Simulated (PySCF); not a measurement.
Isomers of C4H9F3N2Si, mass 170.049 u with the commonest isotopes. Level of theory: PBE0/pcSseg-1 in PySCF (dipole) on a GFN2-xTB geometry, gas phase. One conformer each, none proved a minimum here; rigid rotors.

Question: Order these by out-of-plane moment Σ m c² = (Ia + Ib − Ic)/2, largest first.
A. `[CH3:1][C@@H:2]1[NH:3][SiH2:4][NH:5][C@@H:6]1[C:7]([F:8])([F:9])[F:10]` with C1–C2–N3–Si4 -151°, C2–N3–Si4–N5 7°, N3–Si4–N5–C6 17°, Si4–N5–C6–C7 89°
B. `[CH3:1][CH2:2]/[C:3](=[N:4]/[SiH2:5][NH2:6])[C:7]([F:8])([F:9])[F:10]` with C1–C2–C3–N4 0°, C3–N4–Si5–N6 -138°, N4–Si5–N6–H -175° and -37°
C. `[CH3:1][C@@H:2]1[NH:3][SiH2:4][NH:5][C@H:6]1[C:7]([F:8])([F:9])[F:10]` with C1–C2–N3–Si4 -146°, C2–N3–Si4–N5 11°, N3–Si4–N5–C6 7°, Si4–N5–C6–C7 -142°
D. `[CH3:1][CH2:2]/[C:3](=[N:4]\[SiH2:5][NH2:6])[C:7]([F:8])([F:9])[F:10]` with C1–C2–C3–N4 -80°, C3–N4–Si5–N6 -136°, N4–Si5–N6–H -34° and -172°

Answer: A (77.27 u·Å²), D (65.87 u·Å²), B (62.40 u·Å²), C (59.90 u·Å²).

Question: Order these by dipole moment, largest first.
A. `[CH3:1][CH2:2]/[C:3](=[N:4]\[SiH2:5][NH2:6])[C:7]([F:8])([F:9])[F:10]` with C1–C2–C3–N4 -80°, C3–N4–Si5–N6 -136°, N4–Si5–N6–H -34° and -172°
B. `[CH3:1][CH2:2]/[C:3](=[N:4]/[SiH2:5][NH2:6])[C:7]([F:8])([F:9])[F:10]` with C1–C2–C3–N4 0°, C3–N4–Si5–N6 -138°, N4–Si5–N6–H -175° and -37°
C. `[CH3:1][C@@H:2]1[NH:3][SiH2:4][NH:5][C@H:6]1[C:7]([F:8])([F:9])[F:10]` with C1–C2–N3–Si4 -146°, C2–N3–Si4–N5 11°, N3–Si4–N5–C6 7°, Si4–N5–C6–C7 -142°

Answer: A (2.77 D), C (2.23 D), B (1.99 D).

Question: Order these by rotational constant B, smallest first.
A. `[CH3:1][CH2:2]/[C:3](=[N:4]\[SiH2:5][NH2:6])[C:7]([F:8])([F:9])[F:10]` with C1–C2–C3–N4 -80°, C3–N4–Si5–N6 -136°, N4–Si5–N6–H -34° and -172°
B. `[CH3:1][C@@H:2]1[NH:3][SiH2:4][NH:5][C@@H:6]1[C:7]([F:8])([F:9])[F:10]` with C1–C2–N3–Si4 -151°, C2–N3–Si4–N5 7°, N3–Si4–N5–C6 17°, Si4–N5–C6–C7 89°
C. `[CH3:1][C@@H:2]1[NH:3][SiH2:4][NH:5][C@H:6]1[C:7]([F:8])([F:9])[F:10]` with C1–C2–N3–Si4 -146°, C2–N3–Si4–N5 11°, N3–Si4–N5–C6 7°, Si4–N5–C6–C7 -142°

Answer: A (713.3 MHz), C (897.2 MHz), B (1080 MHz).

```json
{"SMILES": "CC/C(=N\\[SiH2]N)C(F)(F)F", "point group": "C1", "Ia (u·Å²)": "315.99", "Ib (u·Å²)": "708.49", "Ic (u·Å²)": "892.74", "κ": "-0.72", "μa (D)": "2.13", "μb (D)": "1.75", "μc (D)": "0.27"}
{"SMILES": "C[C@@H]1N[SiH2]N[C@H]1C(F)(F)F", "point group": "C1", "Ia (u·Å²)": "285.97", "Ib (u·Å²)": "563.32", "Ic (u·Å²)": "729.48", "κ": "-0.62", "μa (D)": "2.06", "μb (D)": "0.72", "μc (D)": "0.47"}
{"SMILES": "C[C@@H]1N[SiH2]N[C@@H]1C(F)(F)F", "point group": "C1", "Ia (u·Å²)": "300.33", "Ib (u·Å²)": "467.81", "Ic (u·Å²)": "613.60", "κ": "-0.40", "μa (D)": "1.60", "μb (D)": "0.99", "μc (D)": "1.02"}
{"SMILES": "CC/C(=N/[SiH2]N)C(F)(F)F", "point group": "C1", "Ia (u·Å²)": "379.36", "Ib (u·Å²)": "574.12", "Ic (u·Å²)": "828.68", "κ": "-0.25", "μa (D)": "0.98", "μb (D)": "1.71", "μc (D)": "0.22"}
```

Cost: 4 timed runs behind this (PBE0/pcSseg-1 NMR shielding; inputs of 19 atoms) needed 42 to 83 s of wall time each, on one thread of Arm Neoverse N1 or Intel Xeon at 2.6 GHz. The hosts were shared with other jobs, which can slow a run.
